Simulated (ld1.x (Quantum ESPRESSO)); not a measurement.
## Scattering properties, PAW potential for Cm

ld1.x (Quantum ESPRESSO) 7.5 input, shortened:

```
&input
   title='Cm', zed=96., rel=1, dft='PBESOL', iswitch=3,
   config='[Rn] 5f7 6d1 7s0 7p0'
 /
 &inputp
   pseudotype=3, lpaw=.true., tm=.true., lloc=-2, rcloc=2.95,
   nlcc=.false.,
   which_augfun='PSQ', rmatch_augfun=0.95
 /
8
6S  1  0   2.00   0.00  2.15  2.60  0.0
7S  2  0   0.00   0.00  2.15  2.60  0.0
6P  2  1   6.00   0.00  2.10  2.30  0.0
7P  3  1   0.00   0.00  2.10  2.30  0.0
6D  3  2   1.00   0.00  3.55  3.90  0.0
6D  3  2   0.00   3.20  3.55  3.90  0.0
5F  4  3   7.00   0.00  0.85  1.00  0.0
5F  4  3   0.00  -0.90  0.85  1.00  0.0
 &test
   configts(1)='5f7 6s2 6p6 6d1 7s0 7p0'
 /
```

The phase is arctan(r·u′/u) with u = r·R(r), unwrapped; energies in Ry, scanned from -7 to 5 Ry. A pole is an energy at which the radial function vanishes at the test radius. The pseudo phase is shifted by a multiple of π to meet the all-electron one at the reference energy, and phase errors are pseudo minus all-electron; the curves can meet again beyond the range given. Levels narrower than the energy grid can be missing from the lists of poles. n/a: not evaluated, since a narrow level or a reset projector energy made the automatic matching unsafe.

Q: For each channel, where are the poles, and over which energies does the pseudopotential scatter like the atom?

A:

```
channel  radius (bohr)  reference energy (Ry)  poles, all-electron      poles, pseudo  unbroken range about the reference energy with phases within 0.05 rad  phase error 1 Ry above the reference energy (rad)
      s           4.23                  -1.16          -0.76, 2.60        -0.76, 2.57                                                              below 4.2                                             -0.000
      p           4.23                  -0.76           0.14, 3.85         0.14, 3.88                                                                    n/a                                                n/a
      d           4.23                  -1.07          -0.93, 1.61        -0.91, 1.91                                                           -1.1 to -0.6                                             +0.283
      f           4.23                  -1.52    -1.51, 0.81, 3.84  -1.51, 0.82, 4.04                                                              below 1.8                                             +0.000
```

Phases in the s channel:

```
E (Ry)  all-electron  pseudo
 -7.00         1.473   1.473
 -6.48         1.468   1.468
 -5.96         1.462   1.462
 -5.44         1.456   1.456
 -4.92         1.448   1.448
 -4.40         1.438   1.438
 -3.88         1.425   1.425
 -3.36         1.407   1.407
 -2.84         1.381   1.381
 -2.32         1.333   1.333
 -1.80         1.206   1.206
 -1.28        -0.416  -0.416
 -0.76        -1.569  -1.569
 -0.24        -1.731  -1.731
  0.28        -1.957  -1.957
  0.80        -3.462  -3.471
  1.32        -4.463  -4.465
  1.84        -4.620  -4.622
  2.36        -4.689  -4.691
  2.88        -4.737  -4.740
  3.40        -4.784  -4.791
  3.92        -4.851  -4.872
  4.44        -5.022  -5.155
  4.96        -6.565  -7.324
```

Time and hardware: the calculation behind this took 1.7 s of wall time on one thread (processor not recorded).
